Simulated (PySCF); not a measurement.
Job file and geometry (Å, from GFN2-xTB) of an NMR shielding run on SMILES [H]/N=C\CS[CH2][GaH2-][NH3+], C3H11GaN2S, GIAO PBE0/pcSseg-1 NMR shielding, non-relativistic, gas phase (PySCF 2.14.0, density-fitted response routines); density fitting, a coarse starting grid and PySCF grid level 2 are the driver's defaults:

```
$ OMP_NUM_THREADS=1 python probes_run.py task.json out

{"job": {"kind": "nmr", "xc": "PBE0", "basis": "pcSseg-1"}, "charge": 0, "multiplicity": 1}
N     -1.448613    -2.037093    -0.615794
C     -1.406281    -0.799669    -0.839188
C     -1.990678     0.288568    -0.011213
S     -0.650401     0.828558     1.121998
C      0.417919     1.815143     0.001254
Ga     1.615047     0.702316    -1.239273
N      1.584504    -1.114338    -0.148173
H     -2.031072    -2.306946     0.178970
H     -0.793566    -0.476910    -1.689175
H     -2.790675    -0.075005     0.634988
H     -2.314686     1.159911    -0.579754
H     -0.233628     2.577208    -0.442382
H      1.063861     2.356269     0.709205
H      3.124930     1.054542    -1.163094
H      1.166946     0.262683    -2.658347
H      2.499351    -1.341200     0.238740
H      0.930904    -0.964868     0.633796
H      1.247378    -1.922853    -0.673734
```

Q: Write the output of this run.

A: 
```
coarse grid: 66704 points
cycle   1  E = -2552.4623861326  dE = -4.262e-02  |g| = 9.900e-01  |ddm| = 3.831e+00
cycle   2  E = -2552.3958131062  dE =  6.657e-02  |g| = 1.170e+00  |ddm| = 1.132e+00
cycle   3  E = -2552.5518570980  dE = -1.560e-01  |g| = 1.866e-01  |ddm| = 7.366e-01
cycle   4  E = -2552.5583627127  dE = -6.506e-03  |g| = 8.728e-02  |ddm| = 1.841e-01
cycle   5  E = -2552.5597917487  dE = -1.429e-03  |g| = 1.054e-02  |ddm| = 6.394e-02
cycle   6  E = -2552.5598143566  dE = -2.261e-05  |g| = 3.704e-03  |ddm| = 1.308e-02
cycle   7  E = -2552.5598173383  dE = -2.982e-06  |g| = 1.055e-03  |ddm| = 4.286e-03
final grid: 139736 points
cycle   8  E = -2552.5598538256  dE =  1.653e-07  |g| = 1.491e-03  |ddm| = 3.684e-03
cycle   9  E = -2552.5598530986  dE =  7.270e-07  |g| = 2.244e-03  |ddm| = 3.509e-03
cycle  10  E = -2552.5598543998  dE = -1.301e-06  |g| = 7.316e-05  |ddm| = 2.094e-03
cycle  11  E = -2552.5598544007  dE = -9.632e-10  |g| = 3.146e-05  |ddm| = 7.410e-05
converged SCF energy = -2552.5598544007

GIAO shielding tensors (ppm)
atom      isotropic    diamagn.    paramagn.     s11        s22        s33       span
  0 N      -75.216     321.943    -397.159   -361.395    -89.335    225.082    586.476
  1 C        5.103     256.249    -251.146   -121.986      4.238    133.057    255.043
  2 C      139.026     254.189    -115.163    127.616    143.831    145.631     18.015
  3 S      487.718    1058.374    -570.656    340.883    377.696    744.577    403.694
  4 C      168.769     254.329     -85.560    148.417    164.967    192.923     44.505
  5 Ga    1491.997    2636.071   -1144.074   1439.373   1498.126   1538.491     99.118
  6 N      240.076     318.584     -78.508    220.724    246.432    253.073     32.348
  7 H       21.543      32.933     -11.391     12.484     24.924     27.219     14.735
  8 H       22.551      31.616      -9.065     18.313     22.813     26.527      8.214
  9 H       29.198      32.017      -2.819     24.815     26.539     36.240     11.425
 10 H       28.644      31.216      -2.572     25.359     26.511     34.063      8.704
 11 H       29.763      31.272      -1.509     23.756     28.482     37.050     13.294
 12 H       29.865      31.285      -1.419     23.661     27.948     37.987     14.326
 13 H       27.374      28.346      -0.972     20.826     22.077     39.219     18.394
 14 H       27.284      28.500      -1.217     21.412     22.682     37.757     16.344
 15 H       30.011      29.393       0.618     22.571     25.174     42.287     19.717
 16 H       26.838      31.366      -4.528     18.213     23.619     38.681     20.469
 17 H       29.035      30.483      -1.448     22.136     25.043     39.927     17.790
```

Relativistic effects, spin–orbit coupling among them, are left out; they matter for Ga and for the light atoms bonded to it.

Size and cost of the density-fitted run: 205 basis functions, 74 s wall time on 1 thread of an Arm Neoverse N1, shared host; peak memory 0.94 GiB.
